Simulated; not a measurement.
Species: Og80+. Configuration: [Kr] 5s2 (not the ground configuration).

Method: Dirac Kohn-Sham, PBE, spin-unpolarised, spherical densities, finite nucleus; Fermi nuclear charge, rms radius 6.14 fm (estimated from 0.836 A^(1/3) + 0.57 fm); computed with a radial shooting solver on a logarithmic mesh with Libxc functionals.

Energy parts (hartree):
| part | energy |
|---|---|
| total | -48446.5494 |
| kinetic | 77320.8508 |
| electron-nucleus | -132212.6933 |
| Hartree | 6989.1409 |
| exchange-correlation | -543.8478 |

Orbitals (lengths in bohr, moments of r in powers of bohr):
| orbital | occ. | eigenvalue (hartree) | <1/r> |
|---|---|---|---|
| 1s1/2 | 2 | -8352.711 | 214.9 |
| 2s1/2 | 2 | -1910.453 | 58.96 |
| 2p1/2 | 2 | -1878.536 | 60.85 |
| 2p3/2 | 4 | -1334.583 | 30.68 |
| 3s1/2 | 2 | -663.5242 | 20.53 |
| 3p1/2 | 2 | -646.6610 | 20.88 |
| 3p3/2 | 4 | -509.7069 | 12.87 |
| 3d3/2 | 4 | -482.3515 | 12.72 |
| 3d5/2 | 6 | -460.2896 | 11.68 |
| 4s1/2 | 2 | -315.3473 | 9.390 |
| 4p1/2 | 2 | -307.2706 | 9.441 |
| 4p3/2 | 4 | -259.4668 | 6.633 |
| 4d3/2 | 0 | -247.1614 | 6.502 |
| 4d5/2 | 0 | -239.1399 | 6.116 |
| 5s1/2 | 2 | -182.5206 | 5.249 |
| 5p1/2 | 0 | -178.4911 | 5.260 |
| 5p3/2 | 0 | -156.8352 | 3.999 |

The highest occupied level is 5s1/2 at -4966.6 eV. The configuration is held as typed, so some empty levels lie below it. Summed over all electrons, <r^2> = 0.8661 bohr^2, which gives a Langevin (diamagnetic) susceptibility term of -0.686 x 10^-6 cm^3/mol.

Time and hardware: the calculation behind this took 0.13 s of wall time on one thread (processor not recorded).
